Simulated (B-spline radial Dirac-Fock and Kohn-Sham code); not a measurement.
Radiative decay of the 1s hole in Th⁷⁺

System: thorium as Th⁷⁺ in the configuration [Xe] 4f14 5d10 6s2 6p3.

These are calculated numbers from a radial B-spline solver; the model is independent-particle rates on relativistic LDA orbitals of the hole state (multipoles up to L = 3, Coulomb Auger matrix elements, transition energies from Dirac-Fock).

| line | multipole | energy (eV) | rate (s⁻¹) | share (%) |
| --- | --- | --- | --- | --- |
| K-L1 | M1 | 89165.3 | 1.23e+14 | 0.0974 |
| K-L2 | E1 | 89950.4 | 3.76e+16 | 29.8 |
| K-L3 | E1 | 93343.0 | 6.09e+16 | 48.2 |
| K-M1 | M1 | 104452.1 | 3.93e+13 | 0.0311 |
| K-M2 | E1 | 104805.9 | 6.88e+15 | 5.45 |
| K-M3 | E1 | 105590.0 | 1.35e+16 | 10.7 |
| K-M4 | E2 | 106150.5 | 2.33e+14 | 0.184 |
| K-M5 | E2 | 106309.1 | 2.69e+14 | 0.213 |
| K-N2 | E1 | 108466.8 | 1.71e+15 | 1.35 |
| K-N3 | E1 | 108670.6 | 3.46e+15 | 2.74 |
| K-N4 | E2 | 108925.3 | 6.73e+13 | 0.0533 |
| K-N5 | E2 | 108963.0 | 7.80e+13 | 0.0618 |
| K-O2 | E1 | – | 4.02e+14 | 0.318 |
| K-O3 | E1 | 109456.8 | 8.15e+14 | 0.645 |
| K-P2 | E1 | 109629.6 | 4.54e+13 | 0.0360 |
| K-P3 | E1 | 109639.8 | 9.52e+13 | 0.0754 |

The listed lines hold 100.0 % of the radiative rate. A dash stands for an energy that rests on an unreliable hole state. The radiative width is 83.1 eV in the length form and 85.0 eV in the velocity form; the two differ because the transition energies are not eigenvalue differences of the potential that gave the orbitals. Kα2/Kα1 is 0.617 and Kβ/Kα is 0.281.
